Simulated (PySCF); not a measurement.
A GIAO shielding run with PySCF 2.14.0 with density-fitted response routines (density fitting, non-relativistic, gas phase) on `[SiH2]1N(C(C)C)[SiH2]CC1`, C5H15NSi2:

```
$ OMP_NUM_THREADS=1 python probes_run.py task.json out

{"job": {"kind": "nmr", "xc": "PBE0", "basis": "pcSseg-1"}, "charge": 0, "multiplicity": 1}
C     -2.292192    -0.141471     0.849695
C     -1.456535    -0.366092    -0.410394
C     -1.914376     0.559565    -1.532109
N     -0.046145    -0.203244    -0.130855
Si     0.945654    -1.589754     0.191265
C      2.615392    -0.696963     0.295969
C      2.366610     0.734496     0.778704
Si     0.723932     1.343250     0.047639
H     -3.344115    -0.330407     0.649290
H     -2.175668     0.883259     1.192453
H     -1.957227    -0.812480     1.636512
H     -1.606319    -1.403416    -0.736778
H     -2.944049     0.339679    -1.804109
H     -1.846843     1.595944    -1.212485
H     -1.282721     0.424788    -2.405807
H      0.844586    -2.543693    -0.919938
H      0.569330    -2.264919     1.443992
H      3.067503    -0.668051    -0.696281
H      3.326296    -1.210998     0.942737
H      3.203200     1.384961     0.524287
H      2.296602     0.736984     1.867217
H      0.003482     2.240867     0.961450
H      0.898850     2.014680    -1.249437
```

Hardware: 1 thread of an Arm Neoverse V1, shared host. The job also computes population analyses, field gradients, ring-centre shieldings.

**Question.** How large is the calculation?

**Answer.** 80 electrons, 225 basis functions and 1207 auxiliary functions.

**Question.** How long does it take, and how much memory does it need?

**Answer.** 44 s of wall time, with 13 SCF cycles and 4 response iterations; peak memory 0.97 GiB. Times on a shared host scatter by some tens of per cent.
